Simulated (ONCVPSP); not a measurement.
**Building the ONCV potential for francium (Fr) (PBE, scalar-relativistic).**

* Element: francium
* Generator: ONCVPSP 4.0.1
* Type: optimised norm-conserving Vanderbilt (ONCV)
* Functional: PBE
* Relativity: scalar-relativistic
* Frozen core: [Xe] 4f14 5d10
* Valence charge: 9
* Reference configuration: 6s2 6p6 6d0.5 7s0.5
* Partial waves: 6s+7s: rc 3.35 bohr, ncon 3, nbas 7, qcut 4.4 1/bohr, 2 projectors; 6p: rc 3.35 bohr, ncon 5, nbas 9, qcut 3.6 1/bohr, 1 projector; 6d: rc 4.00 bohr, ncon 4, nbas 8, qcut 2.1 1/bohr, 2 projectors, debl 2.2 Ha; f scattering state at 0.28 Ha: rc 4.05 bohr, ncon 5, nbas 9, qcut 2.4 1/bohr, 2 projectors, debl 2.2 Ha
* Local potential: polynomial inside 2.70 bohr (lpopt 1, dvloc0 -1 Ha)
* Core correction: polynomial model core, fcfact 0.35

All-electron outer shells of the reference configuration (PBE, scalar-relativistic, ld1.x):

```csv
shell,level (eV),outermost node (bohr),outermost maximum (bohr)
5d,-57.97,0.47,0.90
6s,-28.79,0.88,1.58
6p,-12.54,1.01,1.93
7s,-2.37,2.12,4.52
6d,-0.44,1.29,4.36
```

(1) Does this generation succeed?

## Answers

(1) No. ONCVPSP 4.0.1 stopped with "ERROR pspot: first pseudo wave function has node, program will stop": the optimised pseudo-wave of the first projector has a node, so the radial equation cannot be inverted for a potential. It happened in the f channel.

The ONCVPSP run behind this lasted 2.6 s of wall time on one thread (processor not recorded).
